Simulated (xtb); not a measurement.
Cl2Hg, singlet, at a GFN2-xTB geometry (such geometries of metal compounds can be far from the true shape); xtb with GFN2-xTB.

This input is right and runs as meant.

Here is a job for xtb.
```
$ xtb mol.xyz --gfn 2 --chrg 0 --uhf 0 --json

# file mol.xyz
3

Hg     0.00000000     0.00000000     0.00000000
Cl     0.00000000     0.00000000     2.30126892
Cl    -0.00000000    -0.00000000    -2.30126892
```

It converges to -9.93543 Eh.

Edit:
```diff
-$ xtb mol.xyz --gfn 2 --chrg 0 --uhf 0 --json
+$ xtb mol.xyz --gfn 2 --chrg 0 --uhf 1 --json
```

Task: What happens when this is run?

Result: --uhf was given the multiplicity, not the number of unpaired electrons. The program accepts it and gives the same energy as the correct input, -9.93543 Eh, so here the slip does no harm.

Edit:
```diff
-Cl     0.00000000     0.00000000     2.30126892
+Cl    0.00000000    0.00000000
```

Task: Predict the outcome of the edited job.

Result: The z coordinate of atom 2 was lost. The program stops before any SCF cycle: `-1- Error: Could not parse coordinates from xyz file`.

Edit:
```diff
-$ xtb mol.xyz --gfn 2 --chrg 0 --uhf 0 --json
+$ xtb mol.xyz --gfn 2 --json
+# file .CHRG
+1
+
```

Task: What does the program do after this edit?

Result: A .CHRG file left from another job sets the charge, as no --chrg was typed. The run ends without an error, but with the wrong result: -9.37010 Eh against -9.93543 Eh for the correct input (354.7 kcal/mol). Signs: gap 4.26 eV in place of 3.95 eV; gradient norm 0.015 Eh/bohr in place of 0.000 Eh/bohr.

Edit:
```diff
-Cl     0.00000000     0.00000000     2.30126892
+CI    0.00000000    0.00000000    2.30126892
```

Task: What happens when this is run?

Result: The element symbol of atom 2 was typed as CI. The program stops before any SCF cycle: `-1- Error: Cannot map symbol to atomic number`.
